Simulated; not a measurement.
Relaxation of CH2(OH)2 (start shape: square pyramidal with the centre at the apex). Method: PBE/def2-TZVP, restricted as run.

Input:
```yaml
crystal:
  periodic: [false, false, false]
  atoms:
    - { symbol: C, position_ang: [0.228, 0.3341, 0.5192] }
    - { symbol: H, position_ang: [1.1928, 0.3341, 0.0693] }
    - { symbol: H, position_ang: [0.228, 1.2989, 0.0693] }
    - { symbol: O, position_ang: [-1.0524, 0.3341, -0.0778] }
    - { symbol: H, position_ang: [-1.0524, 0.3341, -1.0478] }
    - { symbol: O, position_ang: [0.228, -0.9462, -0.0778] }
    - { symbol: H, position_ang: [0.228, -1.6893, 0.5457] }
basis:
  gaussian: { orbitals: def2-TZVP }
hamiltonian:
  xc: pbe
magnetization:
  spin_polarized: false
relax:
  f_tol: 0.004
  max_steps: 150
  escape_saddle: false
```

Output:

```
[...]
reference -5186.30061685 eV, -190.5930322685 hartree; 13, 13 occupied and 104, 104 virtual orbitals, 658 factors
relax step   2: F+E_penalty+E_count = -5186.30058673 eV  Δ(F+E_penalty+E_count) = -3.098e0 eV  max|allowed force component| = 2.116e0 eV/Å  Δτ_max = 0.1951 Å  (38 SCF iters, accepted)
these checks for a lower state are left out or cut short: starts, cluster_reference, orbital_swaps, neighbouring_geometries, increment
integrals: 0.03 GiB planned
658 factors; their error is unknown
mean field: 0.27 GiB planned
mean field -5187.60686398 eV, -190.6410359651 hartree, gradient 1.3e-5 eV, S^2 0.000000; 0 other end points of the search recorded, 0 dependent functions left out
the calculation of the forces begins
reference -5187.60689478 eV, -190.6410370968 hartree; 13, 13 occupied and 104, 104 virtual orbitals, 658 factors
relax step   3: F+E_penalty+E_count = -5187.60686398 eV  Δ(F+E_penalty+E_count) = -1.306e0 eV  max|allowed force component| = 4.410e0 eV/Å  Δτ_max = 0.1952 Å  (38 SCF iters, accepted)
these checks for a lower state are left out or cut short: starts, cluster_reference, orbital_swaps, neighbouring_geometries, increment
integrals: 0.03 GiB planned
658 factors; their error is unknown
mean field: 0.27 GiB planned
mean field -5188.87166344 eV, -190.6875164878 hartree, gradient 1.7e-5 eV, S^2 0.000000; 0 other end points of the search recorded, 0 dependent functions left out
the calculation of the forces begins
reference -5188.87169470 eV, -190.6875176366 hartree; 13, 13 occupied and 104, 104 virtual orbitals, 658 factors
relax step   4: F+E_penalty+E_count = -5188.87166344 eV  Δ(F+E_penalty+E_count) = -1.265e0 eV  max|allowed force component| = 5.104e0 eV/Å  Δτ_max = 0.1953 Å  (38 SCF iters, accepted)
these checks for a lower state are left out or cut short: starts, cluster_reference, orbital_swaps, neighbouring_geometries, increment
integrals: 0.03 GiB planned
658 factors; their error is unknown
mean field: 0.27 GiB planned
mean field -5190.37168551 eV, -190.7426412823 hartree, gradient 1.9e-5 eV, S^2 0.000000; 0 other end points of the search recorded, 0 dependent functions left out
the calculation of the forces begins
reference -5190.37171756 eV, -190.7426424601 hartree; 13, 13 occupied and 104, 104 virtual orbitals, 658 factors
relax step   5: F+E_penalty+E_count = -5190.37168551 eV  Δ(F+E_penalty+E_count) = -1.500e0 eV  max|allowed force component| = 3.537e0 eV/Å  Δτ_max = 0.1969 Å  (38 SCF iters, accepted)
these checks for a lower state are left out or cut short: starts, cluster_reference, orbital_swaps, neighbouring_geometries, increment
integrals: 0.03 GiB planned
658 factors; their error is unknown
mean field: 0.27 GiB planned
mean field evaluation 64: about -5191.5162 eV, gradient 8.2e-3 eV
mean field -5191.51620898 eV, -190.7847017438 hartree, gradient 1.2e-5 eV, S^2 0.000000; 0 other end points of the search recorded, 0 dependent functions left out
the calculation of the forces begins
reference -5191.51624136 eV, -190.7847029338 hartree; 13, 13 occupied and 104, 104 virtual orbitals, 658 factors
relax step   6: F+E_penalty+E_count = -5191.51620898 eV  Δ(F+E_penalty+E_count) = -1.145e0 eV  max|allowed force component| = 3.078e0 eV/Å  Δτ_max = 0.2000 Å  (37 SCF iters, accepted)
these checks for a lower state are left out or cut short: starts, cluster_reference, orbital_swaps, neighbouring_geometries, increment
integrals: 0.03 GiB planned
658 factors; their error is unknown
mean field: 0.27 GiB planned
mean field -5192.28071175 eV, -190.8127967025 hartree, gradient 2.3e-5 eV, S^2 0.000000; 0 other end points of the search recorded, 0 dependent functions left out
the calculation of the forces begins
reference -5192.28074371 eV, -190.8127978770 hartree; 13, 13 occupied and 104, 104 virtual orbitals, 658 factors
relax step   7: F+E_penalty+E_count = -5192.28071175 eV  Δ(F+E_penalty+E_count) = -7.645e-1 eV  max|allowed force component| = 1.737e0 eV/Å  Δτ_max = 0.2000 Å  (36 SCF iters, accepted)
these checks for a lower state are left out or cut short: starts, cluster_reference, orbital_swaps, neighbouring_geometries, increment
integrals: 0.03 GiB planned
658 factors; their error is unknown
mean field: 0.27 GiB planned
mean field -5192.46863540 eV, -190.8197027694 hartree, gradient 9.1e-6 eV, S^2 0.000000; 0 other end points of the search recorded, 0 dependent functions left out
the calculation of the forces begins
reference -5192.46866616 eV, -190.8197038996 hartree; 13, 13 occupied and 104, 104 virtual orbitals, 658 factors
relax step   8: F+E_penalty+E_count = -5192.46863540 eV  Δ(F+E_penalty+E_count) = -1.879e-1 eV  max|allowed force component| = 5.826e-1 eV/Å  Δτ_max = 0.1990 Å  (36 SCF iters, accepted)
these checks for a lower state are left out or cut short: starts, cluster_reference, orbital_swaps, neighbouring_geometries, increment
integrals: 0.03 GiB planned
658 factors; their error is unknown
mean field: 0.27 GiB planned
mean field -5192.50944354 eV, -190.8212024409 hartree, gradient 2.4e-5 eV, S^2 0.000000; 0 other end points of the search recorded, 0 dependent functions left out
the calculation of the forces begins
reference -5192.50947419 eV, -190.8212035670 hartree; 13, 13 occupied and 104, 104 virtual orbitals, 658 factors
relax step   9: F+E_penalty+E_count = -5192.50944354 eV  Δ(F+E_penalty+E_count) = -4.081e-2 eV  max|allowed force component| = 1.603e-1 eV/Å  Δτ_max = 0.1727 Å  (35 SCF iters, accepted)
these checks for a lower state are left out or cut short: starts, cluster_reference, orbital_swaps, neighbouring_geometries, increment
integrals: 0.03 GiB planned
658 factors; their error is unknown
mean field: 0.27 GiB planned
mean field evaluation 96: about -5192.5197 eV, gradient 2.4e-5 eV
mean field -5192.51965854 eV, -190.8215778351 hartree, gradient 2.4e-5 eV, S^2 0.000000; 0 other end points of the search recorded, 0 dependent functions left out
the calculation of the forces begins
reference -5192.51968902 eV, -190.8215789554 hartree; 13, 13 occupied and 104, 104 virtual orbitals, 658 factors
relax step  10: F+E_penalty+E_count = -5192.51965854 eV  Δ(F+E_penalty+E_count) = -1.021e-2 eV  max|allowed force component| = 1.344e-1 eV/Å  Δτ_max = 0.0974 Å  (28 SCF iters, accepted)
these checks for a lower state are left out or cut short: starts, cluster_reference, orbital_swaps, neighbouring_geometries, increment
integrals: 0.03 GiB planned
658 factors; their error is unknown
mean field: 0.27 GiB planned
mean field -5192.52074009 eV, -190.8216175812 hartree, gradient 2.5e-5 eV, S^2 0.000000; 0 other end points of the search recorded, 0 dependent functions left out
the calculation of the forces begins
reference -5192.52077064 eV, -190.8216187039 hartree; 13, 13 occupied and 104, 104 virtual orbitals, 658 factors
relax step  11: F+E_penalty+E_count = -5192.52074009 eV  Δ(F+E_penalty+E_count) = -1.082e-3 eV  max|allowed force component| = 2.275e-2 eV/Å  Δτ_max = 0.0079 Å  (30 SCF iters, accepted)
these checks for a lower state are left out or cut short: starts, cluster_reference, orbital_swaps, neighbouring_geometries, increment
integrals: 0.03 GiB planned
658 factors; their error is unknown
mean field: 0.27 GiB planned
mean field -5192.52078605 eV, -190.8216192704 hartree, gradient 2.5e-5 eV, S^2 0.000000; 0 other end points of the search recorded, 0 dependent functions left out
the calculation of the forces begins
reference -5192.52081661 eV, -190.8216203934 hartree; 13, 13 occupied and 104, 104 virtual orbitals, 658 factors
relax step  12: F+E_penalty+E_count = -5192.52078605 eV  Δ(F+E_penalty+E_count) = -4.596e-5 eV  max|allowed force component| = 3.935e-3 eV/Å  Δτ_max = 0.0040 Å  (31 SCF iters, accepted)
integrals: 0.03 GiB planned
658 factors; their error is unknown
mean field: 0.27 GiB planned
mean field evaluation 128: about -5192.5208 eV, gradient 5.5e-2 eV
mean field -5192.52078605 eV, -190.8216192704 hartree, gradient 2.5e-5 eV, S^2 0.000000; 1 other end points of the search recorded, 0 dependent functions left out
the calculation of the forces begins
reference -5192.52081661 eV, -190.8216203934 hartree; 13, 13 occupied and 104, 104 virtual orbitals, 658 factors
Total energy: -5192.52081661 eV, -190.8216203934 hartree
Atom 0 at     0.276096     0.298393     0.076806 Å, force     0.001099     0.001101     0.000218 eV/Å
Atom 1 at     1.004906     0.689670    -0.652660 Å, force    -0.000343     0.000534     0.003935 eV/Å
Atom 2 at     0.392362     0.820588     1.041263 Å, force     0.001542     0.000685    -0.003531 eV/Å
Atom 3 at    -1.058493     0.554923    -0.313500 Å, force    -0.002824     0.000943     0.001035 eV/Å
Atom 4 at    -1.180067     0.166875    -1.198832 Å, force     0.000201    -0.000870    -0.001024 eV/Å
Atom 5 at     0.572419    -1.080432     0.178394 Å, force     0.001693    -0.002028    -0.001854 eV/Å
Atom 6 at    -0.007223    -1.450216     0.868630 Å, force    -0.001369    -0.000364     0.001221 eV/Å
Dipole moment:    -0.033837    -0.036523    -0.009446 e Å
```

Vibrations at the relaxed geometry, end of the output:

```
the calculation of the forces begins
reference -5192.52073909 eV, -190.8216175444 hartree; 13, 13 occupied and 104, 104 virtual orbitals, 658 factors
Total energy: -5192.52081741 eV, -190.8216204229 hartree
Atom 0 at     0.276096     0.298393     0.076806 Å, force     0.001062     0.001081     0.000182 eV/Å
Atom 1 at     1.004906     0.689670    -0.652660 Å, force    -0.000340     0.000542     0.003937 eV/Å
Atom 2 at     0.392362     0.820588     1.041263 Å, force     0.001523     0.000674    -0.003535 eV/Å
Atom 3 at    -1.058493     0.554923    -0.313500 Å, force    -0.002766     0.000960     0.001070 eV/Å
Atom 4 at    -1.180067     0.166876    -1.198832 Å, force     0.000189    -0.000878    -0.001034 eV/Å
Atom 5 at     0.572419    -1.080432     0.178394 Å, force     0.001705    -0.002016    -0.001844 eV/Å
Atom 6 at    -0.007223    -1.450216     0.868630 Å, force    -0.001373    -0.000363     0.001224 eV/Å
Dipole moment:    -0.033837    -0.036524    -0.009446 e Å
Vibrations: 372.12 385.26 546.76 979.65 996.65 1014.70 1167.97 1325.59 1348.97 1394.41 1466.84 2947.67 2995.42 3672.08 3672.18 cm⁻¹, zero-point energy 1.505558 eV
```

Outcome: the intended bonds are there, in a shape that is tetrahedral; minimum. Bonds are judged by distance (1.2 times the sum of covalent radii, 1.32 for bridging hydrogen, 1.5 where pieces are held stiffly; atoms across a flat four-ring of two O, N, S or halogen bridges, and doubly bridged s-block atoms, are not joined).
